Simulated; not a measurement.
`C/C([SiH3])=C\F` + `OB(Cl)Cl` → `[SiH3]OB(Cl)Cl` + `C/C=C\F`  (ligand exchange at the Si–C bond)

Isolated molecules relaxed with PBE0-D4/def2-TZVP; ΔE leaves out vibrations. CCSD(T)/CBS is the MP2 limit (def2-TZVPP, def2-QZVPP) plus CCSD(T) − MP2 in def2-TZVPP, frozen cores. This one scheme is used for every species. Double bonds are as drawn, so ΔE can hold a change between cis and trans. Functionals use def2-TZVPP. B3LYP here is the variant with VWN-RPA as its local correlation; programs differ in this. Each species was taken in one conformer, which may not be the lowest.

```csv
level,ΔE (kJ/mol),difference from CCSD(T)/CBS
PBE-D4,-68.5,15.6
PBE0-D4,-73.9,10.2
ωB97X-V,-82.5,1.6
B2PLYP,-86.9,-2.8
PBE,-69.4,14.7
r2SCAN,-79.6,4.5
PBE0,-74.7,9.4
B3LYP,-87.3,-3.2
HF/def2-TZVPP,-104.8,-20.7
SCS-MP2/def2-TZVPP,-87.6,-3.5
HF/def2-QZVPP,-106.4,-22.3
MP2/def2-QZVPP,-83.8,0.3
SCS-MP2/def2-QZVPP,-88.6,-4.5
HF/CBS(def2),-106.6,-22.5
MP2/CBS(def2),-83.7,0.4
CCSD/CBS(def2),-87.8,-3.7
CCSD(T)/CBS,-84.1,0
```

Largest T1 diagnostic among the species: 0.012.

From PBE to PBE0 (25 % exact exchange), in def2-TZVPP and without D4, ΔE moves by −5.2 kJ/mol. In def2-TZVPP, CCSD(T) changes the Hartree–Fock value by +21.7 kJ/mol (the triples alone add +3.6 kJ/mol) and MP2 changes it by +22.2 kJ/mol.

CCSD(T)/CBS has its own doubt, a few kJ/mol and more with outer-core shells, so smaller differences from it don't rank the levels.

Wall times of runs on species here (5 to 12 atoms): PBE-D4/def2-TZVPP single point (4 runs), 1.7 to 2.6 s each; PBE0-D4/def2-TZVP vibrational analysis (2 runs), 54 s to 1.7 min each. They ran on 2 to 4 threads of various AMD EPYC and Arm Neoverse processors (where recorded). Some hosts were shared, and the program was a development build.
